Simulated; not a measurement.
The numbers below are computed, except where a source is named.
The protactinium ion Pa80+, configuration [He] 2s2 2p5.5 3s1.5 (fractional occupations, a model configuration). Code: a radial shooting solver on a logarithmic mesh with Libxc functionals. Model: scalar-relativistic Kohn-Sham, PBE, spin-unpolarised, spherical densities, point nucleus.

Normalised radial functions P(r) = r R(r), r in bohr:

| r | 2s | 3s |
|---|---|---|
| 0.00144 | 1.4472 | 0.7545 |
| 0.001773 | 1.6277 | 0.8474 |
| 0.0022 | 1.8207 | 0.9459 |
| 0.002709 | 2.0034 | 1.0381 |
| 0.003362 | 2.1763 | 1.1234 |
| 0.00414 | 2.3083 | 1.1853 |
| 0.005138 | 2.3835 | 1.2142 |
| 0.006377 | 2.3618 | 1.1882 |
| 0.007851 | 2.2117 | 1.0908 |
| 0.009744 | 1.8800 | 0.8919 |
| 0.012 | 1.3560 | 0.5888 |
| 0.01489 | 0.5799 | 0.1514 |
| 0.01833 | -0.3774 | -0.3717 |
| 0.02275 | -1.5230 | -0.9661 |
| 0.02824 | -2.6877 | -1.5066 |
| 0.03477 | -3.6417 | -1.8291 |
| 0.04315 | -4.2424 | -1.7827 |
| 0.05312 | -4.2876 | -1.2420 |
| 0.06593 | -3.7531 | -0.1643 |
| 0.08118 | -2.8311 | 1.1644 |
| 0.1007 | -1.7549 | 2.4174 |
| 0.125 | -0.8681 | 3.0552 |
| 0.154 | -0.3404 | 2.8588 |
| 0.1911 | -0.0927 | 2.0165 |
| 0.2352 | -0.0180 | 1.0782 |
| 0.292 | -0.0020 | 0.3973 |
| 0.3595 | -0.0001 | 0.1019 |
| 0.4461 | 0.0000 | 0.0150 |

2s: eigenvalue -28797 eV, 1 radial node at r = 0.0170 bohr, <r> = 0.0574 bohr, 90 % of the charge inside 0.0894 bohr. 3s: eigenvalue -11836.3 eV, 2 radial nodes at r = 0.0159, 0.0677 bohr, <r> = 0.139 bohr, 90 % of the charge inside 0.202 bohr.

The calculation behind this took 0.06 s of wall time on one thread (processor not recorded).
